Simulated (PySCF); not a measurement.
Geometry (Å), atoms numbered from 1 in this order:
```xyz
36

Al    0.708   -1.199    0.188
C     2.367   -0.958    1.220
C     0.224   -3.000   -0.444
N    -0.804   -0.287    1.101
C    -2.089   -0.960    0.899
C    -0.599   -0.037    2.528
Al   -0.555    1.295   -0.076
C     0.536    2.658    0.836
C    -2.226    1.841   -0.965
N     0.592    0.170   -1.248
C    -0.104   -0.310   -2.444
C     1.869    0.772   -1.630
H     2.354   -1.569    2.139
H     2.563    0.082    1.530
H     3.246   -1.290    0.640
H     1.014   -3.409   -1.099
H     0.137   -3.700    0.406
H    -0.722   -3.060   -1.006
H    -2.122   -1.930    1.425
H    -2.267   -1.156   -0.168
H    -2.928   -0.344    1.267
H    -1.399    0.601    2.943
H    -0.592   -0.980    3.104
H     0.361    0.469    2.697
H     1.458    2.266    1.299
H     0.841    3.453    0.134
H    -0.039    3.154    1.637
H    -2.784    1.028   -1.457
H    -2.024    2.604   -1.737
H    -2.915    2.311   -0.242
H    -0.305    0.516   -3.150
H     0.489   -1.075   -2.975
H    -1.071   -0.763   -2.182
H     1.721    1.624   -2.318
H     2.521    0.042   -2.142
H     2.403    1.141   -0.745
```

Isolated molecule, averaged over atoms made equivalent by symmetry, fast rotation or ring inversion, relativity neglected, one conformer. Shielding tensors at B3LYP/pcSseg-1 (pcSseg-2 on Al) (GIAO); geometry: PBE0-D3(BJ)/def2-SVP; PySCF 2.14.

Scale: ¹³C (σ = 179.24 ppm) and ¹H (σ = 31.38 ppm) vs TMS; ²⁷Al (σ = 571.15 ppm) vs [Al(H2O)6]3+; NH3 for ¹⁵N (σ = 263.54 ppm) (reference shieldings calculated alike).

```tsv
atoms	nucleus	count	δ (ppm)
N4/N10	¹⁵N	2	?
Al1/Al7	²⁷Al	2	?
C2/C3/C8/C9	¹³C	4	-14.2
C5/C6/C11/C12	¹³C	4	42.9
H19/H20/H21/H22/H23/H24/H31/H32/H33/H34/H35/H36	¹H	12	2.29
H13/H14/H15/H16/H17/H18/H25/H26/H27/H28/H29/H30	¹H	12	-0.74
```

Complete the table.

Results:


- Al1/Al7: 188.8 ppm, aluminium bonded to 2 C, 2 N
- N4/N10: 36.8 ppm, nitrogen bonded to 2 C, 2 Al

Shifts are as computed, not scaled to solution data. Of 1313 compounds with measured shifts, 239 miss one by over three times the rms of a fit or turn the order of signals round; such compounds aren't used in these exercises. Experimental scales use liquid or dissolved standards, which lie at an offset from isolated NH3 (liquid NH3: subtract about 20 ppm).

Time and hardware: the B3LYP/pcSseg-1 Al:pcSseg-2 NMR shielding run behind this (36 atoms in its input) took 1.7 min of wall time on 2 threads of AMD EPYC 7R43, with a peak memory of 3.1 GiB. The host was shared with other jobs.
